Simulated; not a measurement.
## Molecular dynamics of BH$_{4}$ISi

The input (input.yaml):

```yaml
crystal:
  periodic: [false, false, false]
  atoms:
    - { symbol: Si, position_ang: [-0.654257, 0.47807, -0.226948] }
    - { symbol: B, position_ang: [0.763215, -0.683081, 0.561662] }
    - { symbol: I, position_ang: [2.022155, -1.725068, -0.75636] }
    - { symbol: H, position_ang: [-1.991562, -0.344963, -0.08502] }
    - { symbol: H, position_ang: [-0.456507, 0.752552, -1.697884] }
    - { symbol: H, position_ang: [-0.861283, 1.783965, 0.457686] }
    - { symbol: H, position_ang: [1.026015, -0.967468, 1.775503] }
basis:
  gaussian: { orbitals: def2-SVP }
hamiltonian:
  xc: pbe
  dispersion: d4
md:
  timestep: 1.0
  n_steps: 150
  ensemble: nvt_langevin
  temperature: 500.0
  initial_velocities: maxwell_boltzmann
  seed: 567308
  friction: 0.05
```

Command:

```bash
$ dft run input.yaml --threads 1 --pin off --max-ram 2048MiB --backend cpu --events-out ev --progress --plain --runs-dir out
```

It goes on from the last frame of an earlier run, with new velocities.

Output, in part (step lines, the closing report, with atoms numbered from 0):

```
md step     0: t =     0.00 fs  T =   428.6 K  F+E_penalty+E_count = -16710.81577307 eV  E_kin = 0.387780 eV  (25 SCF iters)
[... lines left out ...]
Total energy: -16710.45194751 eV, -614.0977823199 hartree
Atom 0 at    -0.369309     0.624530    -0.006147 Å, force    -0.542518     0.806078     0.137966 eV/Å
Atom 1 at     1.328763    -0.255771     0.557210 Å, force    -0.679691    -0.526956    -1.960196 eV/Å
Atom 2 at     1.794245    -1.869656    -0.788234 Å, force     0.393251    -0.121259     0.395611 eV/Å
Atom 3 at    -1.464127    -0.247126    -0.766151 Å, force     0.948637     0.735412     0.596660 eV/Å
Atom 4 at    -0.091079     2.018406    -0.748446 Å, force    -0.298357    -1.139344     0.559020 eV/Å
Atom 5 at    -0.756012     0.929479     1.453203 Å, force    -0.584894     0.184540    -0.498265 eV/Å
Atom 6 at     2.015684     0.100295     1.435011 Å, force     0.763573     0.061528     0.769204 eV/Å
Dipole moment:     0.012576    -0.000066    -0.018337 e Å
```

The steps, from the saved trajectory:

```tsv
time (fs)	T (K)	potential energy less start (eV)
0.0	429	0.000
5.0	253	0.077
10.0	243	0.041
15.0	505	-0.018
20.0	617	0.122
25.0	553	0.294
30.0	395	0.461
35.0	288	0.257
40.0	564	0.050
45.0	410	0.161
50.0	454	0.072
55.0	355	0.109
60.0	401	0.103
65.0	250	0.075
70.0	433	0.102
75.0	527	0.131
80.0	357	0.110
85.0	568	0.006
90.0	444	0.026
95.0	503	0.101
100.0	490	0.131
105.0	389	0.235
110.0	675	0.070
115.0	742	0.207
120.0	654	0.378
125.0	649	0.448
130.0	769	0.292
135.0	829	0.174
140.0	661	0.132
145.0	446	0.208
150.0	631	0.364
```

The run went to its last step. The mean temperature of the second half is 18 % above the set value. A run of 0.15 ps of so small a system gives no equilibrium averages.

The same pairs are bonded in the first frame and the last. Pairs count as bonded within 1.25 times the sum of covalent radii (0.12 Å more for H–H).

Last frame:

```xyz
7
Properties=species:S:1:pos:R:3
Si -0.369 0.625 -0.006
B 1.329 -0.256 0.557
I 1.794 -1.870 -0.788
H -1.464 -0.247 -0.766
H -0.091 2.018 -0.748
H -0.756 0.929 1.453
H 2.016 0.100 1.435
```

The run took 5.4 min on 1 thread of Arm Neoverse V1 (shared host), peak memory 0.15 GiB.
